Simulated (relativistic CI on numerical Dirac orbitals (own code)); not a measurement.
Inner-shell lines of Ts¹⁰⁰⁺

Calculated at this level of theory: Dirac-Coulomb-Breit CI, orbitals from a KLI potential per configuration, model QED (radiative potential, 1s self-energy scaled to tabulated hydrogen-like ionisation energies up to Z = 110 and extrapolated), valence Slater integrals scaled by 0.85 (own radial code, finite nucleus).

Configurations in the expansion (outside the closed core 1s2 2s2): 2p6.3s2.3p5, 2p5.3s2.3p5.3d, 2p5.3s2.3p5.4s, 2p5.3s2.3p5.4d, 2p5.3s.3p6.4d, 2p5.3s.3p6.4s, 2p6.3s.3p6. Levels of other configurations are missing.

The table holds the strongest lines. The upper levels have an inner-shell vacancy. Auger decay, open to those above the ionisation limit, is not computed, and radiative decays to configurations outside the model are missing too. Absolute energies can be off by a few tenths of a per cent, and at this charge the scaling can make term splittings too narrow, so close lines can change order. LS names give the leading component, which can be well under half, for lower levels too. Brackets number the levels in order of energy.

```csv
E (eV),Upper,Lower,A (s⁻¹),gA (s⁻¹)
24232.0,2p5.3s2.3p5.3d 2D_5/2 [24],2p6.3s2.3p5 2P°_3/2 [1],1.04e+16,6.24e+16
24256.5,2p5.3s2.3p5.3d 2P_3/2 [26],2p6.3s2.3p5 2P°_3/2 [1],1.45e+16,5.82e+16
24272.9,2p5.3s2.3p5.3d 2S_1/2 [27],2p6.3s2.3p5 2P°_3/2 [1],1.30e+16,2.60e+16
24275.1,2p5.3s2.3p5.3d 2P_1/2 [44],2p6.3s2.3p5 2P°_1/2 [2],1.73e+16,3.46e+16
24275.5,2p5.3s2.3p5.3d 2D_5/2 [28],2p6.3s2.3p5 2P°_3/2 [1],2.03e+15,1.22e+16
24283.7,2p5.3s2.3p5.3d 2D_3/2 [45],2p6.3s2.3p5 2P°_1/2 [2],1.71e+16,6.84e+16
24290.4,2p5.3s2.3p5.3d 2D_5/2 [30],2p6.3s2.3p5 2P°_3/2 [1],4.59e+15,2.75e+16
31513.0,2p5.3s2.3p5.4d 2D_5/2 [77],2p6.3s2.3p5 2P°_3/2 [1],2.93e+15,1.76e+16
31513.9,2p5.3s2.3p5.4d 2P_3/2 [78],2p6.3s2.3p5 2P°_3/2 [1],3.08e+15,1.23e+16
31522.9,2p5.3s.3p6.4d 2P°_3/2 [117],2p6.3s.3p6 2S_1/2 [3],5.04e+15,2.02e+16
31541.7,2p5.3s2.3p5.4d 2D_3/2 [102],2p6.3s2.3p5 2P°_1/2 [2],5.69e+15,2.27e+16
37597.9,2p5.3s2.3p5.3d 4P_1/2 [122],2p6.3s2.3p5 2P°_3/2 [1],1.05e+16,2.10e+16
37603.2,2p5.3s2.3p5.3d 2D_5/2 [123],2p6.3s2.3p5 2P°_3/2 [1],1.23e+16,7.40e+16
37608.8,2p5.3s2.3p5.3d 2P_3/2 [124],2p6.3s2.3p5 2P°_3/2 [1],1.17e+16,4.66e+16
37614.1,2p5.3s2.3p5.3d 2D_3/2 [134],2p6.3s2.3p5 2P°_1/2 [2],9.93e+15,3.97e+16
37649.2,2p5.3s2.3p5.3d 2P_1/2 [135],2p6.3s2.3p5 2P°_1/2 [2],1.25e+16,2.49e+16
45264.8,2p5.3s2.3p5.4d 2D_5/2 [150],2p6.3s2.3p5 2P°_3/2 [1],4.95e+15,2.97e+16
45269.8,2p5.3s2.3p5.4d 2P_3/2 [151],2p6.3s2.3p5 2P°_3/2 [1],4.20e+15,1.68e+16
45276.7,2p5.3s2.3p5.4d 2D_3/2 [167],2p6.3s2.3p5 2P°_1/2 [2],3.06e+15,1.22e+16
45299.0,2p5.3s.3p6.4d 2P°_3/2 [177],2p6.3s.3p6 2S_1/2 [3],4.72e+15,1.89e+16
```

The calculation behind this needed 0.71 s of wall time on one thread (processor not recorded).
